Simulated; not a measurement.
Cartesian coordinates in Å:
```
C 0.1764 1.6754 2.0791
C 0.1090 0.9212 1.1385
B 0.0616 -0.0359 -0.0413
C 0.4868 0.4221 -1.4703
C -0.4158 -1.5159 0.2207
Cl -2.1655 -1.2495 -0.1298
H 0.2319 2.3427 2.9081
H 0.2711 1.4717 -1.6752
H 0.0709 -0.2015 -2.2642
H 1.5809 0.3178 -1.5217
H -0.3466 -1.8836 1.2416
H -0.0606 -2.2644 -0.4856
```

The species carries charge 0 and has multiplicity 1.

(1) List the B3LYP/def2-TZVPP orbital energies in eV. (Estimate.)

Results:

(1) The program gave: Occupied: -2762.60, -277.93, -277.17, -276.62, -276.24, -257.30, -196.39, -196.16, -196.15, -184.12, -23.42, -20.66, -19.35, -18.22, -15.48, -13.84, -12.68, -11.96, -11.36, -10.97, -10.18, -9.75, -8.55, -8.33, -8.10, -7.64. Lowest empty: -1.92, 0.23, 0.63, 1.06, 1.71, 1.86, 2.00, 2.36.

B3LYP here is the variant with VWN-RPA as its local correlation; programs differ in this.
